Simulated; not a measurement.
Born–Oppenheimer molecular dynamics of BFH₄O₂ (8 atoms, charge 0, multiplicity 1). It starts at the highest image of a converged band. Of that band: The profile has 2 maxima (images 6, 9) with wells between them (image 7): this band takes more than one step, which may be the mechanism or a detour left from its start path. Neighbouring images differ by up to 1.5 eV, so the band resolves the path poorly. A vibrational analysis at the climbing image gives one clearly imaginary mode, 1508i cm⁻¹: a first-order saddle point.

These are results of RKS B3LYP-D4/6-31G*, not measurements.

```yaml
ensemble: NVE (velocity Verlet)
time_step: 0.5 fs
steps_asked: 200
starting_velocities_drawn_for: 100 K
seed: 4455
```

First frame:

```xyz
8
Properties=species:S:1:pos:R:3
B -0.069 0.141 -0.001
O 0.070 -0.097 1.573
H -0.822 -0.248 1.937
O 0.873 -0.504 -0.762
H 1.726 -0.580 -0.314
F -1.361 0.058 -0.386
H 0.226 1.502 0.207
H 0.167 1.055 1.167
```

How far do the bonds stretch over the last three quarters of this one trajectory? (Pairs bonded in most of those frames.)


```json
{"bond": "B1–O2", "mean (Å)": "1.392", "spread (Å)": "0.064", "shortest": "1.27", "longest": "1.50"}
{"bond": "B1–O4", "mean (Å)": "1.364", "spread (Å)": "0.025", "shortest": "1.32", "longest": "1.40"}
{"bond": "B1–F6", "mean (Å)": "1.345", "spread (Å)": "0.022", "shortest": "1.31", "longest": "1.39"}
{"bond": "O2–H3", "mean (Å)": "0.971", "spread (Å)": "0.006", "shortest": "0.96", "longest": "0.99"}
{"bond": "O4–H5", "mean (Å)": "0.969", "spread (Å)": "0.004", "shortest": "0.96", "longest": "0.98"}
{"bond": "H7–H8", "mean (Å)": "0.745", "spread (Å)": "0.013", "shortest": "0.73", "longest": "0.78"}
```

Mean temperature of the second half: 2592 K. The conserved energy stayed within 0.15 meV per atom of its start (net change -0.037 meV per atom), so the integration is sound. The kinetic energy rose, since the run started high on the potential surface and went downhill. It ends in pieces (BFH2O2 + H2), so much of that is their flight and rotation, not heat. A run of 0.1 ps of so small a system gives no equilibrium averages. The orbitals stay closed-shell, which can raise the energy where a bond breaks towards radicals; this wasn't checked here.

Run time: 7.4 min on 1 thread of Intel(R) Xeon(R) Platinum 8259CL CPU @ 2.50GHz (Skylake/Cascade Lake), on a shared host, peak memory 0.14 GiB.
